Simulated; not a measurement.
Reactions of BH6NSeSi (`[SiH3]NB[SeH]`).

Gas-phase electronic energies from the program, PBE0-D4/def2-TZVP geometries. CCSD(T)/CBS is the MP2 limit (def2-TZVPP, def2-QZVPP) plus CCSD(T) − MP2 in def2-TZVPP, frozen cores. This one scheme is used for every species. DFT in def2-TZVPP. B3LYP here is the variant with VWN-RPA as its local correlation; programs differ in this. Elements past krypton have def2 core potentials. For Br, In, Se, Sn outer-core shells are correlated without core-valence functions, which leaves a few kJ/mol of doubt a bond. Scalar relativity is left out up to krypton. Each species was taken in one conformer, which may not be the lowest.

| reaction | CCSD(T)/CBS(def2) (kJ/mol) |
| --- | --- |
| `[SiH3]NB[SeH]` + `[OH][Al]([Cl])[Cl]` → `[SiH3][O][Al]([Cl])[Cl]` + `NB[SeH]` | -64 |
| `[SiH3]NB[SeH]` + SiH₄ → `[SiH3]BN[SiH3]` + H₂Se | 89 |
| `[SiH3]NB[SeH]` + `O[Si]O` → `O[Si]O[SiH3]` + `NB[SeH]` | ? |
| `[SiH3]NB[SeH]` + `[InH3]` → `[SeH][InH2]` + `BN[SiH3]` | ? |
| `[SiH3]NB[SeH]` + `NB(F)F` → `FB(F)N[SiH3]` + `NB[SeH]` | 0 |
| `[SiH3]NB[SeH]` + `OC(F)[SiH3]` → `OC(F)([SiH3])[SeH]` + `BN[SiH3]` | 110 |
| `[SiH3]NB[SeH]` + `B[CH2][SnH3]` → `[SiH3]B[CH2][SnH3]` + `NB[SeH]` | ? |
| `[SiH3]NB[SeH]` + `[SiH3]Br` → `[SeH][SiH2]Br` + `BN[SiH3]` | 2 |
| `[SiH3]NB[SeH]` + H₂Se → `[SeH][SeH]` + `BN[SiH3]` | 68 |
| `[SiH3]NB[SeH]` + `FC1C[SiH2]1` → `FC1([SeH])C[SiH2]1` + `BN[SiH3]` | 96 |

Task: Fill in the missing values. (Best estimate.)

Result: the program gave: `[SiH3]NB[SeH]` + `O[Si]O` → `O[Si]O[SiH3]` + `NB[SeH]`: -53.2 kJ/mol; `[SiH3]NB[SeH]` + `[InH3]` → `[SeH][InH2]` + `BN[SiH3]`: -63.5 kJ/mol; `[SiH3]NB[SeH]` + `B[CH2][SnH3]` → `[SiH3]B[CH2][SnH3]` + `NB[SeH]`: +52.7 kJ/mol.

Largest T1 diagnostic: 0.015, for `O[Si]O`.

Wall-clock times of runs on species here (3 to 13 atoms): PBE0-D4/def2-TZVPP single point (23 runs), 0.45 to 5 s each on 2 to 4 threads; PBE0-D4/def2-TZVP vibrational analysis (21 runs), 4.5 s to 3.9 min each on 2 to 4 threads, plus one NVIDIA H100 GPU for one of the runs. They ran on various AMD EPYC, Arm Neoverse and Intel Xeon processors (where recorded). Some hosts and some GPUs were shared, so the times are rough. The program was a development build.
